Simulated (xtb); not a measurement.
Species: C2H6OSi, SMILES `C=[SiH]OC` (charge 0, multiplicity 1).

### Question
Give a relaxed geometry from GFN2-xTB run with xtb 6.7.1.

### Answer
One answer among several that fit: the end point of this relaxation (other conformers can exist; outside a Z-matrix the atoms follow the SMILES, hydrogens last).
Z-matrix (Å, degrees):
```
O
C 1 1.3869
H 2 1.0915 1 108.34
H 2 1.0929 3 109.18 1 120.84
H 2 1.0930 3 109.16 4 118.44
Si 1 1.6214 2 129.67 3 178.84
H 6 1.4437 1 96.60 2 179.64
C 6 1.7510 7 136.56 1 -179.86
H 8 1.0742 6 122.59 7 -0.12
H 8 1.0785 9 115.14 6 179.78
```
